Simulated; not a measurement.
Results of a calculation; reference values are marked as such.
Fr I, 87 electrons, occupied as [Rn] 7s1. Code: a radial shooting solver on a logarithmic mesh with Libxc functionals. Model: non-relativistic Kohn-Sham, LDA (Slater exchange, Perdew-Wang correlation), spin-polarised, spherical densities, point nucleus; open shells are filled with parallel spins first (spin-orbit coupling, left out, can overturn this in heavy ions); relativity is left out, which matters for an element this heavy.

Unscreened Slater integrals over Kohn-Sham orbitals (eV). They are taken over the spin-up orbitals.

F0(7s,7s): 4.1401
F0(7s,6p): 5.1802
G1(7s,6p): 0.34439
F0(7s,6s): 5.2466
G0(7s,6s): 0.17855
F0(7s,5d): 5.4311
G2(7s,5d): 0.11761
F0(6p,6p): 10.604
F2(6p,6p): 5.7445
F0(6p,6s): 11.368
G1(6p,6s): 7.6466
F0(6p,5d): 13.159
F2(6p,5d): 3.9837
G1(6p,5d): 1.1186
G3(6p,5d): 1.0719
F0(6s,6s): 12.369
F0(6s,5d): 14.964
G2(6s,5d): 1.8067
F0(5d,5d): 23.953
F2(5d,5d): 12.690
F4(5d,5d): 8.5982

Time and hardware: the run behind this needed 0.25 s on one thread (processor not recorded).
